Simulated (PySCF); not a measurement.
Intended: Sb₂, charge -1, doublet, at a GFN2-xTB geometry (a state made from the parent by changing its charge; the spin is typed, not shown lowest) (core potentials on Sb) (in this run its highest filled SCF level lies above zero, so its values depend strongly on the basis, on diffuse functions most of all), B3LYP/def2-SVP (PySCF).

Here is a job for PySCF.
```python
from pyscf import gto, scf, dft

mol = gto.M(
    atom='''
Sb   -0.00000000   -0.00000000
Sb    0.00000000    0.00000000    1.26045579
''',
    basis='def2-svp',
    ecp={'Sb': 'def2-svp'},
    charge=-1,
    spin=1,
    verbose=4,
)

mf = dft.UKS(mol)
mf.xc = 'b3lyp'
mf.kernel()
mf.analyze()
```

What the program printed (banner, timings and long lists left out):

```
Traceback (most recent call last):
  File "input.py", line 3, in <module>
  File "site-packages/pyscf/gto/mole.py", line 119, in M
  File "site-packages/pyscf/gto/mole.py", line 2558, in build
  File "site-packages/pyscf/gto/mole.py", line 392, in format_atom
  File "site-packages/pyscf/gto/mole.py", line 4028, in from_zmatrix
ValueError: Zmatrix format error at L1 Sb    0.00000000    0.00000000    1.26045579
```

Task: What went wrong, and how is it mended?

Result: The z coordinate of atom 1 was lost. The program stops before any SCF cycle: `ValueError: Zmatrix format error at L1 Sb    0.00000000    0.00000000    1.26045579`. Mend: give three coordinates.
```diff
     atom='''
-Sb   -0.00000000   -0.00000000
-Sb    0.00000000    0.00000000    1.26045579
+Sb   -0.000000   -0.000000   -1.260456
+Sb    0.000000    0.000000    1.260456
 ''',
```
The mended run converges to -480.71486 Eh.
